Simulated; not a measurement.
CdCl$_{2}$ (SMILES [Cl][Cd][Cl]), singlet, geometry from GFN2-xTB (such geometries of metal compounds can be far from the true shape) (core potentials on Cd).

The input:
Input:
```yaml
crystal:
  periodic: [false, false, false]
  atoms:
    - {symbol: Cd, position_ang: [-0.39671305, 0.18389913, -0.31449633]}
    - {symbol: Cl, position_ang: [1.79622522, 0.09929264, -0.90545355]}
    - {symbol: Cl, position_ang: [-0.67609427, -0.61853724, 1.79344318]}
basis:
  gaussian:
    orbitals: def2-SVP
hamiltonian:
  xc: pbe
```

Task: What does this run give for the total energy, number of basis functions?

Result: 
The total energy comes out as -2175.033356 Ry. The number of basis functions is 67.
